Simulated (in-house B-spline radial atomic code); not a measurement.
Ionising the curium ion Cm⁺ with different functionals

Computed with an all-electron radial atomic-structure program (B-spline basis): scalar-relativistic (spin-free X2C) Hamiltonian, Fermi nucleus of rms radius 5.81532 fm, spin-polarised at highest spin, spherical fractional occupations for the functionals, and exact exchange of hybrids averaged over the configuration. The ionisation energy is the difference of two self-consistent energies, [Rn] 5f7 7s2 → [Rn] 5f8, without Breit or QED terms; ε is the level of the shell that loses the electron (its least bound occupied spin orbital). The two configurations differ by more than the removed electron. There is no spin-orbit coupling in this Hamiltonian.

```json
{"method": "PBE0", "rung": "global hybrid", "ΔSCF (eV)": "12.34", "-ε(7s) (eV)": "10.78"}
{"method": "B3LYP", "rung": "global hybrid", "ΔSCF (eV)": "12.65", "-ε(7s) (eV)": "10.78"}
{"method": "TPSSh", "rung": "global hybrid", "ΔSCF (eV)": "11.95", "-ε(7s) (eV)": "10.32"}
{"method": "BHandHLYP", "rung": "global hybrid", "ΔSCF (eV)": "13.03", "-ε(7s) (eV)": "11.35"}
{"method": "r2SCAN0", "rung": "global hybrid", "ΔSCF (eV)": "12.62", "-ε(7s) (eV)": "10.77"}
{"method": "B97-1", "rung": "global hybrid", "ΔSCF (eV)": "12.28", "-ε(7s) (eV)": "10.67"}
{"method": "HSE06", "rung": "range-separated hybrid", "ΔSCF (eV)": "12.46", "-ε(7s) (eV)": "10.47"}
{"method": "wB97X", "rung": "range-separated hybrid", "ΔSCF (eV)": "12.45", "-ε(7s) (eV)": "12.77"}
{"method": "CAM-B3LYP", "rung": "range-separated hybrid", "ΔSCF (eV)": "12.66", "-ε(7s) (eV)": "11.88"}
{"method": "LC-wPBE", "rung": "range-separated hybrid", "ΔSCF (eV)": "11.77", "-ε(7s) (eV)": "12.71"}
```

Task: Among the functionals, which spreads more, the ΔSCF values or the orbital energies?

Result: The orbital energies: ΔSCF values span about 1.26 eV and the orbital energies 2.45 eV.

Task: How do they compare with the NIST value?

Result: NIST lists 12.4 eV ± 0.4 (semi-empirical, ground level to ground level). Errors run from -0.63 to +0.63 eV; all lie within about twice that uncertainty, so the table can't rank the methods.

Time and hardware: 10 timed runs behind this needed 1.4 to 13 s of wall time each (median 2 s), on one thread (processor not recorded).
